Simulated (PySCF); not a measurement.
Electronic absorption of trans-Zr(SMe2)2F4

trans-Zr(SMe2)2F4, C4H12F4S2Zr (singlet state).
SMILES: `C[S](C)->[Zr]([F])([F])([F])([F])<-[S](C)C`

Theory: PySCF 2.14.0, density-fitted response routines, TDDFT CAM-B3LYP/def2-SVPD, vertical, gas phase, core orbitals frozen in the response, def2 core potentials past Kr. Isolated species at its PBE0-D3(BJ)/def2-SVP geometry, gas phase. Spin–orbit coupling is left out.

```
state  E (eV)  E (hartree)       f  |μ| (D)  main configurations (H = HOMO, L = LUMO)
   S1    5.82       0.2138  0.0011     0.22                    H→L (56%), H-1→L (32%)
   S2    6.18       0.2270   0.021     0.95                               H→L+1 (77%)
   S3    6.42       0.2360  0.0012     0.23       H→L+4 (34%), H-1→L (26%), H→L (15%)
   S4    6.74       0.2478   0.013     0.71       H→L+7 (20%), H-1→L (18%), H→L (14%)
   S5    6.79       0.2496   0.242     3.07   H-1→L+1 (64%), H→L+2 (10%), H→L+1 (10%)
   S6    6.93       0.2546   0.152     2.41   H→L+2 (49%), H→L+5 (12%), H-1→L+1 (11%)
   S7    7.08       0.2602  0.0073     0.52   H→L+7 (37%), H→L+4 (16%), H-1→L+4 (15%)
   S8    7.14       0.2624  0.0044     0.40                H→L+3 (47%), H-1→L+2 (44%)
   S9    7.27       0.2671  0.0012     0.21   H→L+8 (43%), H→L+7 (19%), H-1→L+7 (13%)
  S10    7.40       0.2720   0.256     3.02                  H→L+5 (42%), H→L+6 (18%)
```

Triplets (Tamm–Dancoff): T1 5.47 eV, H→L (44%), H-1→L (37%); T2 5.84 eV, H→L+1 (69%), H→L+2 (9%); T3 6.01 eV, H→L+4 (36%), H-1→L+4 (9%); T4 6.13 eV, H-1→L+1 (25%), H→L+6 (18%), H→L+2 (17%).

The lowest singlet comes at 213 nm (561 kJ/mol) in the ultraviolet; it is very weak; its leading configuration is HOMO→LUMO (56%). The most intense listed level is S10 at 7.40 eV (168 nm, f = 0.256), 1.58 eV above S1. It is the last of those listed, so stronger ones may follow. For S1 the Löwdin share of zirconium is at most 6% in HOMO and 47% in LUMO. The listed states span 1.58 eV, and the widest gap between neighbours is 0.36 eV (S1 to S2). Weighted by f, the mean energy of these states is 7.03 eV. Of the 10 states listed, 5 reach f = 0.01 and none stays under 0.0005. Singlets were solved by full linear response, triplets in the Tamm–Dancoff approximation.

Cost: the TDDFT CAM-B3LYP/def2-SVPD run behind this (23 atoms in its input) took 2.2 min of wall time on 2 threads of Intel Xeon 6975P-C, with a peak memory of 3.2 GiB. The host was shared, so the time is rough.
